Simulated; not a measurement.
Harmonic frequencies (cm⁻¹) at PBE0-D4/def2-TZVP from the program: 153, 166, 181, 255, 305, 560, 632, 651, 697, 771, 832, 878, 949, 1029, 1163, 1238, 1337, 1754, 2275, 3032, 3401.

Each molecule was computed in one conformer, which needn't be the lowest.

**Question.** Which molecule is it?
A. `C[Si](F)(F)C#N`
B. `N=C1C(F)[SiH]1F`
C. `C=C=N[SiH](F)F`
D. `C#C[SiH2]C=O`

**Answer.** B.

Wall-clock times of runs on species here: PBE0-D4/def2-TZVP vibrational analysis (4 runs), 72 s to 3.2 min each. They ran on 2 to 4 threads of various Arm Neoverse and Intel Xeon processors (where recorded). Some shared hosts; development build.
